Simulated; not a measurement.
Reactions of FI3Si, SMILES `F[Si](I)(I)I`.

Computed with an electronic-structure code on PBE0-D4/def2-TZVP structures; ΔE is electronic, products minus reactants. CBS: MP2 limit from def2 TZ/QZ plus the TZ coupled-cluster correction, frozen cores. This one scheme is used for every species, atoms too. For atomizations the MP2-based limit and the directly extrapolated one differ by several kJ/mol either way, and by 10 to 25 for some Ge, Se and Sn compounds, so smaller differences from it don't rank the levels. DFT in def2-TZVPP. Open shells (•) are unrestricted, without spin–orbit coupling. Spin–orbit coupling would lower the free atoms: a little for F, Si; strongly for I. def2 core potentials past Kr. Bonds to I, Sb are less sure, by a few kJ/mol each and by 10 to 20 or more in all where they break to atoms, as the def2 sets lack core-valence functions. Each species was taken in one conformer, which may not be the lowest.

```
                                                               reaction  r2SCAN-D4 (kcal/mol)  B97M-V (kcal/mol)  CCSD(T)/def2-SVP (kcal/mol)  LDA (SPW92) (kcal/mol)  CCSD(T)/CBS(def2) (kcal/mol)
                             `F[Si](I)(I)I` + HI → `I[Si](I)(I)I` + H–F                  13.7               16.3                         13.2                    12.2                           9.5
                             `F[Si](I)(I)I` + H–F → `F[Si](F)(I)I` + HI                 -15.8              -18.4                        -16.3                   -14.1                         -12.9
`F[Si](I)(I)I` + `[F][SbH][SiH3]` → `I[SiH](I)I` + `[F][Sb]([F])[SiH3]`                  17.4               17.4                         17.7                    18.0                          17.4
                               `F[Si](I)(I)I` + H₂ → `I[SiH](I)I` + H–F                  28.1               28.5                         21.5                    25.5                          25.3
                                       `F[Si](I)(I)I` → F• + 3 I• + Si•                 341.4              334.9                        292.2                   399.6                         346.5
                `F[Si](I)(I)I` + `OC(F)Cl` → `F[Si](F)(I)I` + `OC(Cl)I`                 -11.9              -12.7                         -6.1                    -9.9                         -13.3
                                     `F[Si](I)(I)I` → F• + `I[Si](I)I`•                 140.4              142.0                        130.4                   162.3                         146.9
```

Largest T1 diagnostic: 0.015, for `[F][Sb]([F])[SiH3]`.

Wall-clock times of runs on species here (2 to 7 atoms): PBE0-D4/def2-TZVPP single point (12 runs), 0.05 to 11 s each on 2 to 4 threads; CCSD(T)/def2-SVP single point (12 runs), 0.1 to 17 s each on 2 to 4 threads, plus one NVIDIA H100 GPU for 2 of the runs; PBE0-D4/def2-TZVP relaxation (12 runs), 0.15 to 46 s each on 2 to 4 threads, plus one NVIDIA H100 GPU for 2 of the runs; PBE0-D4/def2-TZVP vibrational analysis (12 runs), 0.15 s to 2.7 min each on 2 to 4 threads, plus one NVIDIA H100 GPU for 2 of the runs. They ran on various AMD EPYC, Arm Neoverse and Intel Xeon processors (where recorded). Some hosts and some GPUs were shared, and the program was a development build.
